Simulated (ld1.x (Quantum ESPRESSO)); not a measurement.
**Building the ultrasoft potential for osmium (Os) (LDA (PZ), scalar-relativistic).**

ld1.x (Quantum ESPRESSO) 7.5 input, shortened:

```
&input
   title='Os', zed=76., rel=1, dft='PZ', iswitch=3,
   config='[Xe] 4f14 5d6 5f-2 6s1 6p0'
 /
 &inputp
   pseudotype=3, tm=.true., lloc=-1, rcloc=2.00,
   nlcc=.false.,
   which_augfun='PSQ', rmatch_augfun_nc=.true.
 /
8
6S  1  0   1.00   0.00  1.80  2.05  0.0
6S  1  0   0.00  -0.20  1.80  2.05  0.0
6P  2  1   0.00   0.00  2.85  3.30  0.0
6P  2  1   0.00   0.10  2.85  3.30  0.0
5D  3  2   6.00   0.00  1.45  1.55  0.0
5D  3  2   0.00   0.60  1.45  1.55  0.0
5F  4  3  -2.00   0.15  2.90  3.15  0.0
5F  4  3  -2.00   2.35  2.90  3.15  0.0
 &test
   configts(1)='5d6 6s1 6p0'
 /
```

All-electron outer shells of the reference configuration (LDA (PZ), scalar-relativistic, ld1.x):

```csv
shell,level (eV),outermost node (bohr),outermost maximum (bohr)
5p,-59.19,0.55,1.03
5d,-14.40,0.60,1.36
6s,-13.48,1.20,2.39
6p,-7.31,1.42,3.10
```

What the tests gave:

```
Configuration tests                       : test run stopped at test 4 of 9 (negative rho), 1 before it not solved; not counted: 5d6 6s2 6p0 (solver errors, printed error -298 eV)
Lowest eigenvalue of the overlap operator : -5.95 (d channel); it is negative, so in a basis up to 400 Ry S is not positive definite and the file is unfit for use
Density cutoff estimated by the generator : 214 Ry
```

The ghost test of this file was not conclusive. Its overlap operator is not positive definite in a basis up to 400 Ry (lowest eigenvalue s -0.05, d -5.95), so the file is unfit for use: the generalised eigenproblem breaks down once the basis is large enough, and its test numbers describe a broken file. The potential misses its own reference levels by up to 8.1 eV, so it is not fit for use.

Generation and tests took about 2.1 s on one core of a shared server CPU.
